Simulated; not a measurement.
`CB[CH2][SbH2]` and `CB[CH](F)[SbH2]` differ in one atom or group.

PBE0-D4/def2-TZVP geometries, multiplicity 1. Each molecule was computed in one conformer, which needn't be the lowest.

Elements past krypton have def2 core potentials.  Spin–orbit coupling is left out; it splits and shifts lone-pair levels of the heavy atoms by tenths of an eV.

| property | `CB[CH2][SbH2]` |
| --- | --- |
| LUMO energy (PBE/def2-TZVPP) / eV | -1.54 |
| HOMO–LUMO gap (ωB97M-V/def2-TZVPP) / eV | 10.26 |
| LUMO energy (PBE0/def2-TZVPP) / eV | -0.72 |
| HOMO–LUMO gap (PBE0/def2-TZVPP) / eV | 6.55 |
| HOMO energy (B3LYP/def2-TZVPP) / eV | -7.10 |
| HOMO energy (PBE0/def2-TZVPP) / eV | -7.27 |

**Question.** Give the same properties after the change, and the shifts. (Estimate.)

**Answer.** The program gave:
```csv
property,`CB[CH](F)[SbH2]`,shift
LUMO energy (PBE/def2-TZVPP) / eV,-1.85,-0.31
HOMO–LUMO gap (ωB97M-V/def2-TZVPP) / eV,9.97,-0.29
LUMO energy (PBE0/def2-TZVPP) / eV,-1.06,-0.34
HOMO–LUMO gap (PBE0/def2-TZVPP) / eV,6.25,-0.30
HOMO energy (B3LYP/def2-TZVPP) / eV,-7.12,-0.02
HOMO energy (PBE0/def2-TZVPP) / eV,-7.31,-0.04
```

Positive LUMOs are unbound, so they and the gaps depend on the basis.

B3LYP here is the variant with VWN-RPA as its local correlation; programs differ in this.

Wall-clock times of runs on species here (12 atoms): PBE0-D4/def2-TZVPP single point (2 runs), 2.3 to 3.1 s each; B97M-V/def2-TZVPP single point, 7.5 s; PBE0-D4/def2-TZVP relaxation (2 runs), 46 to 60 s each; PBE0-D4/def2-TZVP vibrational analysis, 3 min. They ran on 4 threads of Intel Xeon Platinum 8488C (where recorded). Some hosts were shared, and the program was a development build.
